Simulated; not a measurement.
C₄H₁₄Ga₂, singlet, at the geometry of the source list; BLYP/6-31G* in the program.

The input:
Input:
```yaml
crystal:
  periodic: [false, false, false]
  atoms:
    - {symbol: Ga, position_ang: [1.40220000, 0.01000000, 0.01130000]}
    - {symbol: Ga, position_ang: [-1.41560000, 0.01510000, -0.01860000]}
    - {symbol: H, position_ang: [-0.01080000, 1.25940000, -0.00460000]}
    - {symbol: C, position_ang: [2.17890000, -0.00330000, 1.88790000]}
    - {symbol: H, position_ang: [2.08550000, -0.99680000, 2.33800000]}
    - {symbol: H, position_ang: [1.64900000, 0.71030000, 2.52730000]}
    - {symbol: H, position_ang: [3.23910000, 0.26650000, 1.88230000]}
    - {symbol: C, position_ang: [2.18010000, -0.00110000, -1.85930000]}
    - {symbol: H, position_ang: [2.59870000, -0.98350000, -2.10350000]}
    - {symbol: H, position_ang: [2.97740000, 0.74120000, -1.97210000]}
    - {symbol: H, position_ang: [1.39360000, 0.22480000, -2.58700000]}
    - {symbol: H, position_ang: [-0.01060000, -1.22040000, -0.02160000]}
    - {symbol: C, position_ang: [-2.15770000, -0.00350000, 1.86600000]}
    - {symbol: H, position_ang: [-2.73730000, -0.91130000, 2.06010000]}
    - {symbol: H, position_ang: [-2.80870000, 0.85650000, 2.05360000]}
    - {symbol: H, position_ang: [-1.32680000, 0.03160000, 2.57830000]}
    - {symbol: C, position_ang: [-2.19940000, 0.00450000, -1.88880000]}
    - {symbol: H, position_ang: [-2.39890000, -1.02090000, -2.21870000]}
    - {symbol: H, position_ang: [-1.49800000, 0.45930000, -2.59630000]}
    - {symbol: H, position_ang: [-3.14070000, 0.56170000, -1.93430000]}
basis:
  gaussian:
    orbitals: 6-31G*
hamiltonian:
  xc: blyp
accuracy: high
```

Predict the main parts of the log of this run.


```
Functional definition: BLYP
3649 factors; integrals over basis functions are off by at most 1.7e-8 eV
mean field evaluation 1: about -109091.1059 eV, gradient 1.1e2 eV
mean field evaluation 2: about -109049.5324 eV, gradient 1.7e2 eV
mean field evaluation 4: about -109118.1460 eV, gradient 1.0e1 eV
mean field evaluation 8: about -109118.2937 eV, gradient 2.3e-1 eV
mean field evaluation 16: about -109118.2939 eV, gradient 3.9e-5 eV
mean field -109118.29388888 eV, -4010.0233373804 hartree, gradient 7.1e-8 eV, S^2 0.000000; 0 other end points of the search recorded, 0 dependent functions left out
reference -109118.29397217 eV, -4010.0233404412 hartree; 50, 50 occupied and 108, 108 virtual orbitals, 3649 factors
Total energy: -109118.29397217 eV, -4010.0233404412 hartree
```
